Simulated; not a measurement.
C7H9N can be A, `NCc1ccccc1`, or B, `Cc1ccccc1N`.

Isolated molecules relaxed with PBE0-D4/def2-TZVP; ΔE leaves out vibrations. CCSD(T)/CBS is the MP2 limit (def2-TZVPP, def2-QZVPP) plus CCSD(T) − MP2 in def2-TZVPP, frozen cores. DFT in def2-TZVPP. B3LYP here is the variant with VWN-RPA as its local correlation; programs differ in this. Each species was taken in one conformer, which may not be the lowest.

Task: Which isomer does CCSD(T)/CBS put lower? Give the gap. (Estimate.)

Result: the program gave: B, by 30.7 kJ/mol.

Task: Give E(B) − E(A) in kJ/mol with B3LYP, MP2/def2-TZVPP, LDA (SPW92), PBE0-D4, B3LYP-D4, ωB97M-V, CCSD(T)/def2-SVP. (Best estimate.)

Result: The calculation gave: B3LYP -34.3, MP2/def2-TZVPP -33.9, LDA (SPW92) -52.6, PBE0-D4 -39.6, B3LYP-D4 -36.5, ωB97M-V -34.3, CCSD(T)/def2-SVP -32.7. None reverses the order clearly.

Largest T1 diagnostic: 0.011.

In def2-TZVPP, CCSD(T) changes the Hartree–Fock value by −6.5 kJ/mol (the triples alone add −1.4 kJ/mol) and MP2 changes it by −10.5 kJ/mol. Leaving LDA and LC-ωPBE aside and taking each functional with its dispersion term where it has one, the values, not all of them listed here, spread over 8.6 kJ/mol, from r2SCAN-D4 to B2PLYP. LDA lies −12.5 kJ/mol from PBE without D4.

Wall times of runs on species here (17 atoms): PBE0-D4/def2-TZVPP single point (2 runs), 4.2 to 5.5 s each; PBE0-D4/def2-TZVP relaxation (2 runs), 28 to 33 s each. They ran on one NVIDIA H100 GPU, with 2 threads of AMD EPYC 7R13. The hosts and some GPUs were shared, so the times are rough. The program was a development build.
